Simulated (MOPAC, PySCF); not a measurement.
[Hf(N(CH3)2)(H)3], neutral singlet in the gas phase. 

Z-matrix (Å, degrees):
```
N
C 1 1.4484
H 2 1.1048 1 110.58
H 2 1.1073 3 107.66 1 -121.93
H 2 1.1076 3 107.25 4 -115.79
C 1 1.4490 2 114.87 3 -178.15
H 6 1.1054 1 110.51 2 178.07
H 6 1.1071 7 107.62 1 121.92
H 6 1.1075 7 107.13 8 115.84
Hf 1 2.0033 2 123.68 3 0.31
H 10 1.8582 1 102.20 2 -94.97
H 10 1.8670 11 109.23 1 115.91
H 10 1.8684 11 110.24 1 -118.06
```
Charge 0, multiplicity 1.

All levels are single points at this geometry (r2SCAN-D4/def2-SVP); Pople sets use spherical d functions. Orbital energies aren't observables, and empty levels follow the basis.

PBE/6-31G* (LANL2DZ on Hf) in PySCF gives dipole (D) = 3.08.

Estimate the dipole (D) from each of these levels: TPSSh-D3(BJ)/def2-TZVP in PySCF; B3LYP/6-311+G** (LANL2DZ on Hf) in PySCF; B3LYP/LANL2DZ in PySCF; M06-2X/6-31G* (LANL2DZ on Hf) in PySCF; SVWN5/6-31G* (LANL2DZ on Hf) in PySCF; HF/6-31G* (LANL2DZ on Hf) in PySCF; PM6 in MOPAC; PM7 in MOPAC.


```json
[
 {"level": "TPSSh-D3(BJ)/def2-TZVP in PySCF", "dipole (D)": "2.52"},
 {"level": "B3LYP/6-311+G** (LANL2DZ on Hf) in PySCF", "dipole (D)": "2.55"},
 {"level": "B3LYP/LANL2DZ in PySCF", "dipole (D)": "2.97"},
 {"level": "M06-2X/6-31G* (LANL2DZ on Hf) in PySCF", "dipole (D)": "2.76"},
 {"level": "SVWN5/6-31G* (LANL2DZ on Hf) in PySCF", "dipole (D)": "3.19"},
 {"level": "HF/6-31G* (LANL2DZ on Hf) in PySCF", "dipole (D)": "2.49"},
 {"level": "PM6 in MOPAC", "dipole (D)": "6.58"},
 {"level": "PM7 in MOPAC", "dipole (D)": "1.99"}
]
```
